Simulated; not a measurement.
The numbers below are computed, except where a source is named.
Species: the germanium ion Ge+. Configuration: [Ar] 3d10 4s2 4p1. Level of theory: Dirac Kohn-Sham, LDA (Slater exchange, Perdew-Wang correlation), spin-unpolarised, spherical densities, finite nucleus; open shells fill j = l - 1/2 first; Fermi nuclear charge, rms radius 4.0742 fm (a radial shooting solver on a logarithmic mesh with Libxc functionals).

Normalised radial functions P(r) = r R(r) (large component), r in bohr:

r,4p3/2
0.001801,0.0003
0.002364,0.0005
0.003103,0.0008
0.004105,0.0015
0.005388,0.0024
0.007073,0.0041
0.009284,0.0068
0.01219,0.0111
0.01599,0.0179
0.02116,0.0288
0.02778,0.0445
0.03646,0.0664
0.04786,0.0949
0.06282,0.1275
0.08245,0.1576
0.1082,0.1718
0.1432,0.1507
0.188,0.0788
0.2467,-0.0435
0.3238,-0.1834
0.4251,-0.2769
0.5579,-0.2576
0.7382,-0.0953
0.969,0.1605
1.272,0.4299
1.669,0.6225
2.191,0.6737
2.876,0.5730
3.806,0.3712
4.995,0.1787
6.557,0.0590
8.606,0.0122

4p3/2 (empty): eigenvalue -11.344 eV, 2 radial nodes at r = 0.226, 0.824 bohr, <r> = 2.55 bohr, 90 % of the charge inside 3.89 bohr.

The calculation behind this took 0.14 s of wall time on one thread (processor not recorded).
